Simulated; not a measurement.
Cd(OMe)2 (C2H6CdO2). Charge 0, multiplicity 3. Geometry B3LYP-D4/def2-SVP, that of the neutral singlet; atoms count from 1.

```xyz
11

Cd    0.0033   -0.0017    0.0040
O     0.1814   -1.8189   -0.7509
C     1.1441   -2.1677   -1.7070
H     1.0597   -1.6017   -2.6590
H     1.0136   -3.2369   -1.9637
H     2.1910   -2.0530   -1.3533
O    -0.1746    1.8156    0.7591
C    -1.1449    2.1682    1.7060
H    -2.1893    2.0426    1.3488
H    -1.0230    3.2408    1.9519
H    -1.0612    1.6127    2.6643
```

In the def2 sets Cd takes a core potential; there is no spin–orbit coupling. At PBE0-D4/def2-TZVP a singlet of charge 0 lies 3.67 eV below the triplet at the same geometry.

Problem. Estimate the Mulliken populations from the PBE0/def2-TZVP orbitals of the program.

Solution. 
```json
{"atom": "Cd1", "charge (e)": "0.29", "spin (α − β)": "0.85", "d electrons": "9.97"}
{"atom": "O2", "charge (e)": "-0.35", "spin (α − β)": "0.50", "d electrons": "–"}
{"atom": "C3", "charge (e)": "-0.19", "spin (α − β)": "-0.01", "d electrons": "–"}
{"atom": "H4", "charge (e)": "0.13", "spin (α − β)": "0.05", "d electrons": "–"}
{"atom": "H5", "charge (e)": "0.13", "spin (α − β)": "0.00", "d electrons": "–"}
{"atom": "H6", "charge (e)": "0.13", "spin (α − β)": "0.05", "d electrons": "–"}
{"atom": "O7", "charge (e)": "-0.35", "spin (α − β)": "0.50", "d electrons": "–"}
{"atom": "C8", "charge (e)": "-0.19", "spin (α − β)": "-0.01", "d electrons": "–"}
{"atom": "H9", "charge (e)": "0.13", "spin (α − β)": "0.05", "d electrons": "–"}
{"atom": "H10", "charge (e)": "0.13", "spin (α − β)": "0.00", "d electrons": "–"}
{"atom": "H11", "charge (e)": "0.13", "spin (α − β)": "0.05", "d electrons": "–"}
```
Mulliken values and Mayer orders depend strongly on the basis.

Problem. Where does the spin sit?

Solution. Summed by element: Cd 0.85, O 0.99, C -0.02, H 0.18, of 2 unpaired in all. Largest on single atoms: Cd1 0.85, O7 0.50, O2 0.50.

Problem. And the Mayer bond orders between bonded heavy atoms (over 0.3)?

Solution. Cd1–O2 0.38 (1.98 Å); Cd1–O7 0.38 (1.98 Å); O2–C3 1.03 (1.40 Å); O7–C8 1.03 (1.40 Å). Values over 0.3 also appear between atoms too far apart for a bond (O2–O7 0.31 at 3.95 Å); they arise where an orbital or an unpaired electron spreads over both atoms.
